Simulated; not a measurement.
The numbers below are computed, except where a source is named.
The titanium ion Ti2+, 20 electrons, occupied as [Ar] 3d2. Level of theory: non-relativistic Kohn-Sham, RPBE, spin-polarised, spherical densities, point nucleus; open shells are filled with parallel spins first (a radial shooting solver on a logarithmic mesh with Libxc functionals).

Normalised radial functions P(r) = r R(r), r in bohr:

| r | 3s down | 3p up | 3d down |
|---|---|---|---|
| 0.009764 | 0.1709 | 0.0100 | 0.0001 |
| 0.01271 | 0.2076 | 0.0164 | 0.0001 |
| 0.01656 | 0.2465 | 0.0266 | 0.0003 |
| 0.02156 | 0.2837 | 0.0427 | 0.0006 |
| 0.02807 | 0.3121 | 0.0675 | 0.0012 |
| 0.03655 | 0.3215 | 0.1043 | 0.0024 |
| 0.0476 | 0.2976 | 0.1571 | 0.0050 |
| 0.06198 | 0.2252 | 0.2281 | 0.0100 |
| 0.08135 | 0.0874 | 0.3193 | 0.0199 |
| 0.1059 | -0.1056 | 0.4155 | 0.0377 |
| 0.1379 | -0.3279 | 0.4971 | 0.0688 |
| 0.1796 | -0.5154 | 0.5265 | 0.1200 |
| 0.2339 | -0.5748 | 0.4557 | 0.1983 |
| 0.3045 | -0.4196 | 0.2464 | 0.3078 |
| 0.3965 | -0.0316 | -0.1000 | 0.4444 |
| 0.5163 | 0.4875 | -0.5149 | 0.5917 |
| 0.6723 | 0.9351 | -0.8716 | 0.7231 |
| 0.8755 | 1.1096 | -1.0326 | 0.7998 |
| 1.14 | 0.9557 | -0.9423 | 0.7912 |
| 1.484 | 0.6132 | -0.6743 | 0.6976 |
| 1.948 | 0.2811 | -0.3641 | 0.5435 |
| 2.537 | 0.0931 | -0.1478 | 0.3756 |
| 3.304 | 0.0196 | -0.0419 | 0.2106 |
| 4.302 | 0.0023 | -0.0074 | 0.0902 |
| 5.601 | 0.0001 | -0.0007 | 0.0276 |
| 7.294 | 0.0000 | 0.0000 | 0.0055 |
| 9.497 | 0.0000 | 0.0000 | 0.0006 |

3s down: eigenvalue -76.561 eV, 2 radial nodes at r = 0.0925, 0.403 bohr, <r> = 1.01 bohr, 90 % of the charge inside 1.52 bohr. 3p up: eigenvalue -55.400 eV, 1 radial node at r = 0.370 bohr, <r> = 1.08 bohr, 90 % of the charge inside 1.67 bohr. 3d down (empty): eigenvalue -18.667 eV, 0 radial nodes, <r> = 1.44 bohr, 90 % of the charge inside 2.48 bohr.

Cost: the calculation behind this took 0.15 s (wall time) on one thread (processor not recorded).
